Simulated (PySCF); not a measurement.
An unknown gives this computed stick spectrum. Computed with TDDFT PBE0/def2-SVPD, vertical, gas phase, core orbitals frozen in the response in PySCF 2.14.0, density-fitted response routines. Geometries: GFN2-xTB, one conformer each.

| state | E (eV) | f | main configurations (H = HOMO, L = LUMO) |
| --- | --- | --- | --- |
| S1 | 5.38 | 0.0024 | H-1→L (59%), H-2→L (22%), H-4→L (11%) |
| S2 | 5.76 | 0.121 | H→L (82%) |
| S3 | 5.99 | 0.019 | H-3→L (45%), H-1→L (27%), H-4→L (11%) |
| S4 | 6.24 | 0.0097 | H-2→L (55%), H-4→L (34%) |
| S5 | 6.34 | 0.020 | H-3→L (43%), H-4→L (32%), H-1→L (9%) |
| S6 | 6.40 | 0.0024 | H→L+1 (50%), H→L+2 (41%) |

Triplets computed (Tamm–Dancoff): 4.14, 4.44 eV.

Question: Which candidate is it?
A. `[SiH3]SC1=CC=CC=N1`
B. `n1c(cccc1)C=O`
C. `c1ccnc(SC)c1`
D. `O=[N+]([O-])c1ccccc1F`
E. `CS(=O)(=O)C1=CSN=C1`

Answer: E. Its S1, at 5.38 eV, is the highest among the candidates; the nearest of the others has S1 at 4.49 eV. S1 is HOMO-1→LUMO (59%), HOMO-2→LUMO (22%), HOMO-4→LUMO (11%). Löwdin shares by element: HOMO sulfur 42% or more, carbon 33% or more, nitrogen 8% (atoms not listed hold the other 17%); LUMO carbon 41% or more, sulfur 24% or more, nitrogen 16% (atoms not listed hold the other 18%). At the same level the other candidates give, for their lowest levels:
- `[SiH3]Sc1ccccn1`: 4.32 eV (f 0.036); 4.94 eV (f 0.002); 5.12 eV (f 0.254); 5.38 eV (f 0.003); 5.45 eV (f 0.001); T1 3.59 eV; HOMO -6.67, LUMO -1.38 eV
- `O=Cc1ccccn1`: 3.50 eV (f 0.000); 4.29 eV (f 0.001); 5.01 eV (f 0.002); 5.14 eV (f 0.131); 5.59 eV (f 0.001); T1 2.97 eV; HOMO -7.60, LUMO -2.26 eV
- `O=[N+]([O-])c1ccccc1F`: 3.94 eV (f 0.009); 4.46 eV (f 0.012); 4.52 eV (f 0.027); 5.18 eV (f 0.180); 6.06 eV (f 0.007); T1 3.34 eV; HOMO -8.14, LUMO -2.71 eV
- `CSc1ccccn1`: 4.49 eV (f 0.035); 5.06 eV (f 0.277); 5.10 eV (f 0.002); 5.40 eV (f 0.000); 5.47 eV (f 0.000); T1 3.77 eV; HOMO -6.28, LUMO -0.84 eV

Shape of the structure used: `[CH3:1][S:2](=[O:3])(=[O:4])[c:5]1[cH:6][n:7][s:8][cH:9]1`: C1–S2–C5–C6 79°.

Timing: 5 timed runs behind this (TDDFT PBE0/def2-SVPD; inputs of 13 to 15 atoms) took 36 to 51 s of wall time each (median 47 s), on one thread of Arm Neoverse V2 (where recorded). Some hosts were shared with other jobs, which can slow a run.
